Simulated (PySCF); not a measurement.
## Rn²⁺: ionisation energy

Rn²⁺ [Xe] 4f14 5d10 6s2 6p4 (3P) → Rn³⁺ [Xe] 4f14 5d10 6s2 6p3 (4S), as a difference of total energies. All numbers are calculated (PySCF 2.14, scalar relativity through the core potential, in aug-cc-pVTZ-PP with one added diffuse shell each of d, f type with ECP60MDF (6s5p5d3f, 67 functions)). Correlated levels: valence: 5s2 5p6 5d10 frozen. The calculations carry no spin-orbit coupling.

| method | ionisation energy (eV) |
| --- | --- |
| UHF | 27.523 |
| MP2 (valence) | 28.139 |
| SCS-MP2 (valence) | 28.201 |
| CCSD (valence) | 28.265 |
| CCSD(T) (valence) | 28.284 |

**Question.** How much does correlation contribute at CCSD(T) (valence)?

**Answer.** 28.284 − (27.523) = 0.761 eV, measured against UHF.

Spin-orbit coupling is strong in these open shells (close to jj coupling). The scalar numbers leave it out and a first-order estimate fails, so it can dominate the gap to the real levels.

Errors of the correlated levels include the incompleteness of this basis and the frozen core.

For comparison: 29.4 ± 1 eV (semi-empirical (NIST evaluation); NIST Atomic Spectra Database, ionization energies).
